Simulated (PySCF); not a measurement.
Molfile (atoms numbered from 1):
```
C5H9F3Ge
     RDKit          3D

 18 18  0  0  0  0  0  0  0  0999 V2000
   -1.3143    0.5608    1.1684 C   0  0  0  0  0  0  0  0  0  0  0  0
   -0.3355    0.0098    0.1388 C   0  0  0  0  0  0  0  0  0  0  0  0
   -1.0708   -0.9734   -0.7587 C   0  0  0  0  0  0  0  0  0  0  0  0
   -1.5772   -2.0000   -0.0667 F   0  0  0  0  0  0  0  0  0  0  0  0
   -0.2609   -1.4950   -1.6939 F   0  0  0  0  0  0  0  0  0  0  0  0
   -2.0876   -0.3926   -1.4043 F   0  0  0  0  0  0  0  0  0  0  0  0
    0.3343    1.1046   -0.7500 C   0  0  0  0  0  0  0  0  0  0  0  0
    2.0740    0.1836   -0.5674 Ge  0  0  0  0  0  4  0  0  0  0  0  0
    0.9068   -0.7028    0.7593 C   0  0  0  0  0  0  0  0  0  0  0  0
   -2.1479    1.0871    0.6802 H   0  0  0  0  0  0  0  0  0  0  0  0
   -0.7949    1.2733    1.8254 H   0  0  0  0  0  0  0  0  0  0  0  0
   -1.7276   -0.2451    1.7931 H   0  0  0  0  0  0  0  0  0  0  0  0
   -0.1208    1.2519   -1.7386 H   0  0  0  0  0  0  0  0  0  0  0  0
    0.3431    2.0732   -0.2289 H   0  0  0  0  0  0  0  0  0  0  0  0
    2.5518   -0.6575   -1.7598 H   0  0  0  0  0  0  0  0  0  0  0  0
    3.2401    1.0205   -0.0054 H   0  0  0  0  0  0  0  0  0  0  0  0
    0.8445   -1.7982    0.8098 H   0  0  0  0  0  0  0  0  0  0  0  0
    1.1048   -0.3232    1.7726 H   0  0  0  0  0  0  0  0  0  0  0  0
  1  2  1  0
  2  3  1  0
  3  4  1  0
  3  5  1  0
  3  6  1  0
  2  7  1  0
  7  8  1  0
  8  9  1  0
  9  2  1  0
  1 10  1  0
  1 11  1  0
  1 12  1  0
  7 13  1  0
  7 14  1  0
  8 15  1  0
  8 16  1  0
  9 17  1  0
  9 18  1  0
M  END
```

Geometry: PBE0-D3(BJ)/def2-SVP; GIAO absolute shieldings from PySCF, gas phase, non-relativistic, averaged over equivalent atoms.

At PBE/pcSseg-1 (222 basis functions, 60 s wall time on 1 thread of an Arm Neoverse V1, shared host):
| atoms | σ (ppm) |
| --- | --- |
| C3 | 38.8 |
| C2 | 129.2 |
| C1 | 151.4 |
| C7/C9 | 153.8 |
| F4/F5/F6 | 256.1 |
| Ge8 | 1427.3 |
| H15 | 26.41 |
| H16 | 26.51 |
| H13/H17 | 29.19 |
| H14/H18 | 29.62 |
| H10/H11/H12 | 29.92 |

Task: Estimate the result of repeating the calculation with PBE0/pcSseg-1.

Result: 
| atoms | σ at PBE0/pcSseg-1 | change |
| --- | --- | --- |
| C3 | 48.9 | +10.1 |
| C2 | 136.6 | +7.4 |
| C1 | 156.9 | +5.5 |
| C7/C9 | 160.7 | +6.9 |
| F4/F5/F6 | 271.8 | +15.7 |
| Ge8 | 1482.1 | +54.8 |
| H15 | 26.53 | +0.12 |
| H16 | 26.68 | +0.17 |
| H13/H17 | 29.37 | +0.18 |
| H14/H18 | 29.77 | +0.15 |
| H10/H11/H12 | 29.98 | +0.06 |

The largest change is at Ge8 (germanium bonded to 2 C, 2 H, in a 4-membered ring). Cost: 222 basis functions, 46 s wall time on 1 thread of an Arm Neoverse V1, shared host. The order of the carbon signals is the same at both levels.

Relativistic effects, spin–orbit coupling among them, are left out; they matter for Ge and for the light atoms bonded to it.
